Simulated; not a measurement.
# A barrier at the coupled-cluster level

Start structure (C₂H₈MgO, closed shell), relaxed at PBE0-D4/def2-TZVP:

Mg1  (0.069, -0.239, 0.164)
C2  (0.999, 0.622, 1.848)
C3  (-0.618, -1.786, -1.091)
H4  (-0.325, 2.384, -0.696)
O5  (-0.501, 1.472, -0.941)
H6  (2.012, 0.981, 1.625)
H7  (0.448, 1.483, 2.247)
H8  (1.102, -0.086, 2.677)
H9  (-0.178, -1.741, -2.096)
H10  (-1.707, -1.764, -1.231)
H11  (-0.381, -2.782, -0.700)
H12  (-0.918, 1.456, -1.806)
(Å)

The step: C₂H₆Mg ([CH3][Mg][CH3]) + H₂O → CH₄MgO ([CH3][Mg][OH]) + CH₄; bonds formed: C2–H4; dative contacts that become bonds: Mg1–O5; bonds broken: Mg1–C2, H4–O5. Computed with an electronic-structure code (basis: def2-TZVPP and def2-QZVPP); correlated methods freeze the cores. The outer core shell of Li, Na, Mg and K is correlated. The def2 sets are not built for correlating such inner shells, so the correlated values are less sure here. Extrapolation: Hartree–Fock as exp(−7.88 √X), correlation as X^−2.97. Energies below are by CCSD(T) at an estimated basis limit (MP2 extrapolated from triple and quadruple zeta, plus CCSD(T) − MP2 in triple zeta).

Question: What are the electronic barrier and the energy of the step, from the start structure to the end structure? (An estimate is asked for; the value comes from the calculation.)

Answer: The calculation gives: Barrier 0.378 eV; step energy -0.952 eV (downhill); reverse barrier, their difference, 1.331 eV. Barrier and step energy count from the start structure, the reverse barrier from the end structure.

The saddle point: One imaginary mode of 889i cm⁻¹.
```
  pair  start (Å)  saddle (Å)  end (Å)
Mg1–O5       2.12        1.96     1.80
 C2–H4       3.37        1.55     1.10
Mg1–C2       2.11        2.23     2.82
 H4–O5       0.96        1.14     2.41
```

Zero-point energy (harmonic, PBE0-D4): ZPE is 2.508 eV at the start and 2.425 eV at the saddle, so the barrier goes from 0.378 to 0.295 eV.

No T1 diagnostic of these runs exceeds 0.011.

Labels in which every atom is bracketed show which atoms are joined, not bond orders.

For scale, one of the runs: CCSD(T)/def2-TZVPP, 237 basis functions, launched by `dft run in.yaml --threads 4 --pin off --events-out ev --progress --plain --max-ram 9574MiB`. The run took 74 s on 4 CPU threads of an Intel Xeon Platinum 8375C (shared host), with 4.9 GiB of host memory at its peak.
